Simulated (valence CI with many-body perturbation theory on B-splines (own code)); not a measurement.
Values are calculated unless marked as measured or tabulated.
Energy levels of Ds4+

Level of theory: relativistic CI+MBPT: six valence electrons over a frozen Dirac-Fock core [Rn] 5f14, a basis of 7 s, 7 p, 8 d, 6 f, 4 g, 1 h functions for each j, with the one-electron correlation potential Σ1 (screened to all orders), the two-electron term Σ2, the three-electron term Σ3, Breit, model QED; selected single and double excitations, second order for the rest, scaled by the run's own slope (own B-spline code, finite nucleus).

No measured spectrum was set against this ion. As an estimate, terms of the open shell hold to 2 to 4 % of their energy, and close levels can change places; different configurations can be misplaced against each other by 1,000 to 8,000 cm⁻¹. Among the levels kept, up to 1700 cm⁻¹ of a level comes from second order outside the variational space, and about a tenth of that is noise between levels of different J, which matters for small intervals. Only levels of the ground parity were solved; by the run's estimate the other parity begins above the list, which can be wrong where configurations are misplaced. The start configuration was taken from a lighter ion of the sequence.

Levels 1 to 29 of 29, with energies above the lowest level, (6d3/2^4 6d5/2^2) J=4. "Leading %" is the weight of the configuration and term that name the level; weights of strongly mixed levels are sums over their largest components and can fall short. In the jj column 3d3/2^4 stands for four electrons in 3d with j = 3/2.

```tsv
No.	Configuration	Term	J	E (cm⁻¹)	Leading %	Second component	g	Leading jj
1	6d6	5D	4	0.0	49	31 % 6d6 3F	1.335	6d3/2^4 6d5/2^2 (83 %)
2	6d6	3P	2	3511	33	21 % 6d6 5D	1.335	6d3/2^4 6d5/2^2 (75 %)
3	6d5 7s	7S	3	5560	45	26 % 6d5 7s 5P	1.733	6d3/2^4 6d5/2 7s (52 %)
4	6d6	3P	0	9542	30	24 % 6d6 5D		6d3/2^4 6d5/2^2 (52 %)
5	6d6	5D	3	16125	61	12 % 6d5 7s 7S	1.499	6d3/2^3 6d5/2^3 (70 %)
6	6d6	5D	1	16980	48	19 % 6d6 3P	1.333	6d3/2^3 6d5/2^3 (74 %)
7	6d6	5D	4	19841	30	20 % 6d6 1G	1.159	6d3/2^3 6d5/2^3 (74 %)
8	6d5 7s	3F	2	20864	19	13 % 6d5 7s 5G	1.026	6d3/2^4 6d5/2 7s (68 %)
9	6d6	3F	3	23355	15	14 % 6d5 7s 7S	1.212	6d3/2^3 6d5/2^3 (39 %)
10	6d6	3G	5	26589	57	33 % 6d6 3H	1.145	6d3/2^3 6d5/2^3 (90 %)
11	6d6	3F	2	28325	31	18 % 6d6 5D	1.058	6d3/2^3 6d5/2^3 (50 %)
12	6d6	3H	6	29166	70	26 % 6d6 1I	1.124	6d3/2^3 6d5/2^3 (94 %)
13	6d6	3G	3	31530	16	15 % 6d6 1F	1.075	6d3/2^3 6d5/2^3 (49 %)
14	6d6	3D	1	32159	37	22 % 6d6 3P	0.928	6d3/2^3 6d5/2^3 (54 %)
15	6d6	3F	2	32452	22	17 % 6d6 3P	1.198	6d3/2^3 6d5/2^3 (37 %)
16	6d6	3P	0	34741	32	29 % 6d6 1S		6d3/2^3 6d5/2^3 (40 %)
17	6d5 7s	5G	4	35129	23	14 % 6d5 7s 3F	1.185	6d3/2^3 6d5/2^2 7s (62 %)
18	6d6	3D	3	35706	20	20 % 6d5 7s 5D	1.296	6d3/2^3 6d5/2^2 7s (38 %)
19	6d5 7s	5G	2	36309	29	20 % 6d5 7s 5S	1.162	6d3/2^3 6d5/2^2 7s (81 %)
20	6d6	5D	0	37130	35	33 % 6d6 3P		6d3/2^2 6d5/2^4 (47 %)
21	6d6	3G	4	38152	29	14 % 6d6 1G	1.159	6d3/2^3 6d5/2^3 (46 %)
22	6d5 7s	5G	6	38595	57	28 % 6d5 7s 3H	1.246	6d3/2^3 6d5/2^2 7s (82 %)
23	6d6	3D	2	39357	28	20 % 6d6 3P	1.322	6d3/2^3 6d5/2^3 (31 %)
24	6d4 7s2	5D	0	39667	26	26 % 6d4 7s2 3P		6d3/2^4 7s^2 (48 %)
25	6d5 7s	5G	5	39752	53	15 % 6d5 7s 5F	1.229	6d3/2^3 6d5/2^2 7s (78 %)
26	6d5 7s	5P	1	40936	35	30 % 6d5 7s 5D	1.737	6d3/2^3 6d5/2^2 7s (67 %)
27	6d6	3F	3	42435	23	14 % 6d5 7s 1F	1.127	6d3/2^3 6d5/2^2 7s (45 %)
28	6d5 7s	3F	4	42694	16	15 % 6d6 3F	1.120	6d3/2^3 6d5/2^2 7s (41 %)
29	6d5 7s	5G	3	43479	37	15 % 6d6 1F	1.100	6d3/2^3 6d5/2^2 7s (33 %)
```

Where two levels of one J and parity lie close, their mixing, g and order are uncertain.

The ionisation energy to 6d5 6S_5/2 of the next ion comes out as 52.731 eV. All 29 levels together are meant to be complete up to 44284 cm⁻¹.

The run behind this needed 45 min of wall time on one thread of Intel Xeon at 2.3 GHz. The host was shared with other jobs, which can slow a run.
